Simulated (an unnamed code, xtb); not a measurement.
One start, two levels: C2H7Si (intended: SMILES [CH2][SiH2]C), torsions set: C1-Si2-C3-H8 = 0 deg, H4-C1-Si2-C3 = 0 deg.

```xyz
10

C     -1.4003     0.9839     0.0148
Si    -0.3591    -0.4749     0.4523
C      1.3303    -0.3111    -0.4081
H     -1.0535     1.7704    -0.6290
H     -2.4025     1.1164     0.3793
H     -0.1322    -0.5418     1.9075
H     -1.0307    -1.7145     0.0360
H      1.3852     0.6004    -0.9984
H      1.5224    -1.1501    -1.0726
H      2.1405    -0.2786     0.3181
```
Charge 0, spin multiplicity 2.

With GFN2-xTB in xtb the first stationary point (first-order saddle, 124i cm⁻¹; Cs) lies 0.06 kcal/mol below the start; after following the imaginary mode down by a further 0.79 kcal/mol, the intended bonds are there; point group C1.

What does PBE0/def2-TZVP, unrestricted (unnamed code) give from the same start?

The same connectivity: the first stationary point (minimum) lies 2.05 kcal/mol below the start; the intended bonds are there; point group C1.
Bond lengths (Å): C1–Si2 1.843, C1–H4 1.086, C1–H5 1.086, Si2–C3 1.870, Si2–H6 1.492, Si2–H7 1.494, C3–H8 1.093, C3–H9 1.092, C3–H10 1.092; angles (°): Si2–C1–H4 122.9, Si2–C1–H5 122.6, H4–C1–H5 114.5, C1–Si2–C3 111.4, C1–Si2–H6 109.3, C1–Si2–H7 109.7, C3–Si2–H6 110.3, C3–Si2–H7 109.6, H6–Si2–H7 106.4, Si2–C3–H8 110.8, Si2–C3–H9 110.8, Si2–C3–H10 110.9, H8–C3–H9 108.0, H8–C3–H10 108.2 (the first ones only). GFN2-xTB: This xTB method has no spin polarisation; the multiplicity only sets the occupations.
PBE0: <S²> = 0.75. Bonds are judged by distance (1.2 times the sum of covalent radii, 1.32 for bridging hydrogen, 1.5 where pieces are held stiffly; atoms across a flat four-ring of two O, N, S or halogen bridges, and doubly bridged s-block atoms, are not joined).
